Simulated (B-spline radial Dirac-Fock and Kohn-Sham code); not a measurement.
Electron momentum distribution of Md⁷⁵⁺: Compton profiles

System: the Md⁷⁵⁺ ion, configuration [Ar] 3d8.

Model: the impulse approximation on configuration-average Dirac-Fock orbitals. Program: a radial finite-basis atomic code. pz is in atomic units of momentum; subshell profiles are per electron, for a selection of subshells; open shells are spread over both j values by their weights.

```
 pz   J total   J 2p3/2   J 3p1/2   J 3d5/2
  0    0.5836    0.0136    0.0282    0.0213
  1    0.5824    0.0136    0.0282    0.0213
1.2    0.5818    0.0136    0.0282    0.0213
1.4    0.5812    0.0136    0.0282    0.0213
1.6    0.5804    0.0136    0.0282    0.0213
1.8    0.5796    0.0136    0.0282    0.0213
  2    0.5787    0.0136    0.0282    0.0213
2.5    0.5759    0.0136    0.0282    0.0213
  3    0.5724    0.0136    0.0282    0.0213
  4    0.5636    0.0136    0.0280    0.0213
  5    0.5523    0.0136    0.0278    0.0213
  7    0.5222    0.0135    0.0267    0.0212
 10    0.4613    0.0134    0.0233    0.0206
 15    0.3422    0.0127    0.0146    0.0175
 20    0.2388    0.0115   0.00693    0.0125
 30    0.1178   0.00798   0.00139   0.00440
 40   0.06333   0.00473   0.00108   0.00128
 60   0.02290   0.00137  0.000702  0.000116
100  0.005950  0.000130  0.000134  2.63e-06
```

J(0) = 0.5836. The 3p3/2 subshell gives the largest part, 22 %.

Mean momentum ⟨p⟩ by subshell (a.u.): 1s1/2 135, 2s1/2 48.1, 2p1/2 61.7, 2p3/2 46.4, 3s1/2 24.2, 3p1/2 28.6, 3p3/2 24.2, 3d3/2 28.8, 3d5/2 27.5.

Values without a named source are computed, but for edge energies of neutral atoms, which are taken from tables.
